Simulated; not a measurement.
Species: H3O, net charge 0, doublet state. 
Coordinates optimised at B3LYP-D3(BJ)/def2-TZVP:
```xyz
4

O      0.2540     0.2696     0.0104
H     -0.6053    -0.1667    -0.0041
H      0.8995    -0.4438    -0.0240
H     -2.3263    -1.5462    -0.0550
```
Charge 0, spin multiplicity 2.

Basis-set convergence of Hartree-Fock and CCSD(T) correlation energies (hartree) with the program. Correlated levels leave the core frozen unless marked. Open shells are spin-unrestricted. No spin-orbit coupling. No relativistic terms.

| basis | functions | E(HF) | E(corr, CCSD(T)) |
|---|---|---|---|
| aug-cc-pVDZ | 50 | -76.53958 | -0.23370 |
| aug-cc-pVTZ | 115 | -76.55922 | -0.28313 |
| aug-cc-pVQZ | 218 | -76.56470 | -0.29896 |

Extrapolating the two largest sets (X = 3 and 4) as X^-3: E(corr) = (64·(-0.29896) - 27·(-0.28313))/37 = -0.3105 Eh, an estimate of the basis-set limit. The largest set recovers 96.3 % of it, the smallest 75.3 %.
